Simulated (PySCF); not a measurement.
Precursor series Zr NH2-OCH3. All species are isolated molecules in the gas phase. One relaxed conformer stands for each flexible species; it need not be the lowest.

The charge on the central atom (Mulliken) from two functionals at the same geometries (PBE-D3(BJ)/def2-SVP), both in PySCF: PBE-D3(BJ)/def2-TZVP and B3LYP-D3(BJ)/def2-TZVP. B3LYP has the VWN-RPA correlation part, as in Gaussian. 

```
species                                         PBE-D3(BJ)/def2-TZVP (e)
----------------------------------------------  ------------------------
0 of 4 NH2 replaced by OCH3 ([Zr(NH2)4])                            1.51
1 of 4 NH2 replaced by OCH3                                         1.51
2 of 4 NH2 replaced by OCH3                                         1.50
3 of 4 NH2 replaced by OCH3 ([Zr(NH2)(OCH3)3])                      1.51
4 of 4 NH2 replaced by OCH3 ([Zr(OCH3)4])                           1.51
```

### Question
What does B3LYP-D3(BJ)/def2-TZVP give for each?

### Answer

- 0 of 4 NH2 replaced by OCH3 ([Zr(NH2)4]): 1.70
- 1 of 4 NH2 replaced by OCH3: 1.70
- 2 of 4 NH2 replaced by OCH3: 1.71
- 3 of 4 NH2 replaced by OCH3 ([Zr(NH2)(OCH3)3]): 1.73
- 4 of 4 NH2 replaced by OCH3 ([Zr(OCH3)4]): 1.74
Over these rows, drawn at random from the members with no instability flagged (it was tested for open shells, ions and some series alone), PBE minus B3LYP-D3(BJ): mean -0.21 e, from -0.23 e to -0.19 e.
